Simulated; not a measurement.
Am36+, configuration [Kr] 4d10 4f13. All-electron calculation, scalar-relativistic Kohn-Sham, LDA (Slater exchange, VWN5 correlation), spin-polarised, spherical densities, finite nucleus; open shells are filled with parallel spins first (spin-orbit coupling, left out, can overturn this in heavy ions); Fermi nuclear charge, rms radius 5.9048 fm. Program: a radial shooting solver on a logarithmic mesh with Libxc functionals.

Normalised radial functions P(r) = r R(r), r in bohr:

| r | 4p up | 4f up | 4f down |
|---|---|---|---|
| 0.0008561 | 0.0100 | 0.0000 | 0.0000 |
| 0.0009653 | 0.0121 | 0.0000 | 0.0000 |
| 0.001097 | 0.0148 | 0.0000 | 0.0000 |
| 0.001237 | 0.0179 | 0.0000 | 0.0000 |
| 0.001395 | 0.0216 | 0.0000 | 0.0000 |
| 0.001572 | 0.0261 | 0.0000 | 0.0000 |
| 0.001773 | 0.0316 | 0.0000 | 0.0000 |
| 0.001999 | 0.0381 | 0.0000 | 0.0000 |
| 0.002254 | 0.0460 | 0.0000 | 0.0000 |
| 0.002541 | 0.0554 | 0.0000 | 0.0000 |
| 0.002865 | 0.0668 | 0.0000 | 0.0000 |
| 0.00323 | 0.0803 | 0.0000 | 0.0000 |
| 0.003672 | 0.0976 | 0.0000 | 0.0000 |
| 0.00414 | 0.1170 | 0.0000 | 0.0000 |
| 0.004668 | 0.1399 | 0.0000 | 0.0000 |
| 0.005263 | 0.1668 | 0.0000 | 0.0000 |
| 0.005934 | 0.1983 | 0.0001 | 0.0001 |
| 0.00669 | 0.2349 | 0.0001 | 0.0001 |
| 0.007543 | 0.2770 | 0.0002 | 0.0002 |
| 0.008505 | 0.3251 | 0.0003 | 0.0003 |
| 0.009589 | 0.3792 | 0.0004 | 0.0004 |
| 0.01081 | 0.4392 | 0.0006 | 0.0006 |
| 0.01219 | 0.5045 | 0.0010 | 0.0010 |
| 0.01385 | 0.5788 | 0.0016 | 0.0016 |
| 0.01562 | 0.6504 | 0.0024 | 0.0024 |
| 0.01761 | 0.7211 | 0.0037 | 0.0037 |
| 0.01986 | 0.7863 | 0.0056 | 0.0056 |
| 0.02239 | 0.8407 | 0.0084 | 0.0084 |
| 0.02525 | 0.8771 | 0.0126 | 0.0126 |
| 0.02846 | 0.8874 | 0.0187 | 0.0187 |
| 0.03209 | 0.8625 | 0.0276 | 0.0276 |
| 0.03618 | 0.7936 | 0.0405 | 0.0405 |
| 0.0408 | 0.6728 | 0.0588 | 0.0588 |
| 0.04637 | 0.4814 | 0.0864 | 0.0864 |
| 0.05228 | 0.2439 | 0.1225 | 0.1225 |
| 0.05895 | -0.0418 | 0.1715 | 0.1715 |
| 0.06646 | -0.3583 | 0.2365 | 0.2365 |
| 0.07494 | -0.6777 | 0.3211 | 0.3210 |
| 0.08449 | -0.9624 | 0.4282 | 0.4281 |
| 0.09526 | -1.1685 | 0.5601 | 0.5600 |
| 0.1074 | -1.2514 | 0.7174 | 0.7172 |
| 0.1211 | -1.1745 | 0.8980 | 0.8977 |
| 0.1365 | -0.9193 | 1.0962 | 1.0957 |
| 0.154 | -0.4942 | 1.3020 | 1.3014 |
| 0.175 | 0.1010 | 1.5139 | 1.5132 |
| 0.1973 | 0.7174 | 1.6866 | 1.6858 |
| 0.2224 | 1.2989 | 1.8145 | 1.8136 |
| 0.2508 | 1.7566 | 1.8798 | 1.8789 |
| 0.2828 | 2.0229 | 1.8701 | 1.8694 |
| 0.3188 | 2.0690 | 1.7810 | 1.7807 |
| 0.3595 | 1.9113 | 1.6179 | 1.6180 |
| 0.4053 | 1.6042 | 1.3958 | 1.3963 |
| 0.457 | 1.2235 | 1.1368 | 1.1377 |
| 0.5152 | 0.8444 | 0.8677 | 0.8687 |
| 0.5856 | 0.5051 | 0.5994 | 0.6005 |
| 0.6603 | 0.2764 | 0.3881 | 0.3891 |
| 0.7444 | 0.1328 | 0.2281 | 0.2288 |
| 0.8394 | 0.0552 | 0.1200 | 0.1205 |
| 0.9464 | 0.0195 | 0.0557 | 0.0559 |
| 1.067 | 0.0058 | 0.0224 | 0.0225 |

4p up: eigenvalue -2301.3 eV, 2 radial nodes at r = 0.0580, 0.171 bohr, <r> = 0.322 bohr, 90 % of the charge inside 0.463 bohr. 4f up: eigenvalue -1552.2 eV, 0 radial nodes, <r> = 0.315 bohr, 90 % of the charge inside 0.479 bohr. 4f down: eigenvalue -1550.2 eV, 0 radial nodes, <r> = 0.315 bohr, 90 % of the charge inside 0.479 bohr.

The run behind this took 0.19 s of wall time on one thread (processor not recorded).
